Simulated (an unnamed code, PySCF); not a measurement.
C4H2ClFSi, SMILES C#C[Si](F)(Cl)C#C. Atoms are numbered in the order given.

```xyz
9

C      0.5149    -1.5310    -2.4988
C      0.1949    -0.9188    -1.5015
Si    -0.2723    -0.0107     0.0011
F     -1.8717     0.2134    -0.0004
Cl     0.6090     1.8283     0.0018
C      0.1921    -0.9186     1.5046
C      0.5102    -1.5306     2.5027
H      0.7982    -2.0739    -3.3858
H      0.7920    -2.0733     3.3903
```
Charge 0, spin multiplicity 1.

Geometry optimised at ωB97X-D3(BJ)/def2-SVP. The structure was generated by enumeration, and PubChem lists no compound with its InChIKey, so it may never have been made.

Two levels are set side by side: PBE-D3(BJ)/def2-SVP (unnamed code) and ωB97X-D3(BJ)/def2-SVP (PySCF). Each level has its own optimised geometry; the coordinates shown are those of the second. Frequencies come from the Hessian of PySCF at each geometry. Differences are taken from unrounded values.

```tsv
quantity	ωB97X-D3(BJ)
mean bond length (Å)	1.484
bond C1–C2 (Å)	1.213
bond C2–Si3 (Å)	1.817
bond Si3–F4 (Å)	1.615
bond Si3–Cl5 (Å)	2.039
bond Si3–C6 (Å)	1.817
bond C6–C7 (Å)	1.213
bond C1–H8 (Å)	1.078
bond C7–H9 (Å)	1.078
highest harmonic wavenumber (cm⁻¹)	3469
mean harmonic wavenumber (cm⁻¹)	933
zero-point energy (kcal/mol)	28.01
```

Question: What does PBE-D3(BJ) give, and how far is it from ωB97X-D3(BJ)? (An estimate is asked for; the answer gives what the named calculation found.)

Answer: 
```
quantity                            PBE-D3(BJ)  PBE-D3(BJ) minus ωB97X-D3(BJ)
----------------------------------  ----------  -----------------------------
mean bond length (Å)                     1.493                          0.009
bond C1–C2 (Å)                           1.228                          0.015
bond C2–Si3 (Å)                          1.818                          0.001
bond Si3–F4 (Å)                          1.629                          0.014
bond Si3–Cl5 (Å)                         2.059                          0.020
bond Si3–C6 (Å)                          1.818                          0.001
bond C6–C7 (Å)                           1.228                          0.015
bond C1–H8 (Å)                           1.083                          0.005
bond C7–H9 (Å)                           1.083                          0.005
highest harmonic wavenumber (cm⁻¹)        3389                            -81
mean harmonic wavenumber (cm⁻¹)            889                            -44
zero-point energy (kcal/mol)             26.68                          -1.33
```

Exact exchange shortens and stiffens bonds; PBE has none. Differences between two approximate levels are no errors against the true value.
